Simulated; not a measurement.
Values are calculated unless marked as measured or tabulated.
Species: Cn I. Configuration: [Rn] 5f14 6d10 7s2 (a chosen configuration; the ground configuration is not known). Code: a radial shooting solver on a logarithmic mesh with Libxc functionals. Model: non-relativistic Kohn-Sham, PBE, spin-polarised, spherical densities, point nucleus; relativity is left out, which matters for an element this heavy.

Normalised radial functions P(r) = r R(r), r in bohr:

r,6s,7s
0.002233,0.0920,0.0269
0.003609,0.1253,0.0366
0.00588,0.1498,0.0438
0.009502,0.1338,0.0391
0.01536,0.0345,0.0101
0.02482,-0.1464,-0.0428
0.04043,-0.2361,-0.0689
0.06534,0.0430,0.0127
0.1056,0.3338,0.0973
0.172,-0.2158,-0.0640
0.278,-0.2603,-0.0724
0.4492,0.6439,0.1851
0.726,-0.3964,-0.1436
1.183,-1.1081,-0.1799
1.911,-0.3741,0.4099
3.089,-0.0293,0.6045
5.032,-0.0003,0.3175
8.132,0.0000,0.0660

6s: eigenvalue -78.630 eV, 5 radial nodes at r = 0.0170, 0.0623, 0.150, 0.314, 0.645 bohr, <r> = 1.16 bohr, 90 % of the charge inside 1.64 bohr. 7s: eigenvalue -4.853 eV, 6 radial nodes at r = 0.0170, 0.0623, 0.150, 0.312, 0.627, 1.39 bohr, <r> = 3.40 bohr, 90 % of the charge inside 5.07 bohr.

The run behind this took 0.37 s on one thread (processor not recorded).
